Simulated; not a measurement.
`BC[SiH2]S`. The species carries charge 0 and has multiplicity 1.

```xyz
11

B    -1.4001    0.9506   -0.8147
C    -0.8380   -0.1674    0.0751
Si    1.0466   -0.1149   -0.0438
S     1.9473   -1.7638    0.9781
H    -1.6581    0.7417   -1.9653
H    -1.5265    2.0643   -0.3919
H    -1.1013   -1.1816   -0.2381
H    -1.0372   -0.0339    1.1437
H     1.5468    1.1696    0.5072
H     1.5068   -0.2721   -1.4451
H     1.5137   -1.3925    2.1948
```

(1) What are the harmonic wavenumbers in cm⁻¹ at PBE0-D4/def2-TZVP (finite differences of forces, unscaled)? (Estimate.)

(2) Is this a minimum?

(3) Give the ideal-gas thermochemistry at 298.15 K and 1 bar (rigid rotor, harmonic oscillator; point group C1, symmetry number 1).

Answers

(1) Computed: 48, 142, 172, 204, 227, 483, 511, 622, 654, 691, 785, 854, 926, 935, 947, 1037, 1065, 1105, 1254, 1424, 2228, 2243, 2573, 2650, 2708, 3053, 3123.

(2) Yes, all 27 modes are real.

(3) Zero-point energy 195.4 kJ/mol; H(298) − E = 216.9 kJ/mol; entropy 348.1 J/(mol·K), of which translation 165.0, rotation 109.8, vibration 73.3; G(298) − E = 113.1 kJ/mol. Modes under 100 cm⁻¹ are hindered rotations or soft bends, so the harmonic entropy is rough.

Wall-clock times of runs on this molecule (11 atoms): PBE0-D4/def2-TZVP relaxation, 63 s; PBE0-D4/def2-TZVP vibrational analysis, 3.4 min. They ran on 2 threads of Arm Neoverse V1. The hosts were shared, so the times are rough. The program was a development build.
